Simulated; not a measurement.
Species: the nitrogen ion N3+. Configuration: [He] 3s2 (not the ground configuration).

All-electron calculation, non-relativistic Kohn-Sham, LDA (Slater exchange, Perdew-Wang correlation), spin-polarised, spherical densities, point nucleus. Program: a radial shooting solver on a logarithmic mesh with Libxc functionals.

Energy parts (hartree):
total: -47.08478
kinetic: 46.91772
electron-nucleus: -100.81848
Hartree: 10.99625
exchange-correlation: -4.18026

Orbitals (lengths in bohr, moments of r in powers of bohr; r(max) is where P^2 peaks):
| orbital | occ. | eigenvalue (hartree) | <1/r> | <r^2> | r(max) |
|---|---|---|---|---|---|
| 1s | 2 | -17.63072 | 6.635 | 0.07076 | 0.1488 |
| 3s | 2 | -1.08240 | 0.5665 | 7.511 | 2.431 |

The highest occupied level is 3s at -29.454 eV. Virial ratio -V/T = 2.00356. The density falls to 0.001 e/bohr^3 at r = 4.04 bohr. Summed over all electrons, <r^2> = 15.16 bohr^2, which gives a Langevin (diamagnetic) susceptibility term of -12 x 10^-6 cm^3/mol. The electron density at the nucleus is 200 e/bohr^3.

Cost: the run behind this took 0.04 s on one thread (processor not recorded).
